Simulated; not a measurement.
Cartesian coordinates in Å:
```
Si 0.044 -1.436 0.691
O 0.156 -1.116 -0.900
C -0.310 0.210 -1.264
Al 0.383 1.484 0.109
Cl -0.990 2.754 1.089
H -1.325 -1.735 1.177
H 0.417 -0.113 1.376
H 1.015 -2.474 1.095
H 0.089 0.420 -2.260
H -1.402 0.203 -1.356
H 1.924 1.803 0.243
```

The species carries charge 0 and has multiplicity 1.

Problem. List the PBE/def2-TZVPP orbital energies in eV. (Estimate.)

Solution. Computed: Occupied: -2738.39, -1780.88, -1506.96, -510.92, -270.09, -248.97, -189.62, -189.53, -189.51, -138.56, -107.19, -95.35, -95.28, -95.25, -69.28, -69.12, -69.03, -25.72, -19.73, -16.81, -14.06, -11.77, -11.30, -10.97, -9.71, -9.20, -9.09, -8.10, -7.75, -7.63, -7.37, -6.27. Lowest empty: -2.06, -0.79, -0.65, -0.13, 0.16, 0.81, 1.66, 1.70.
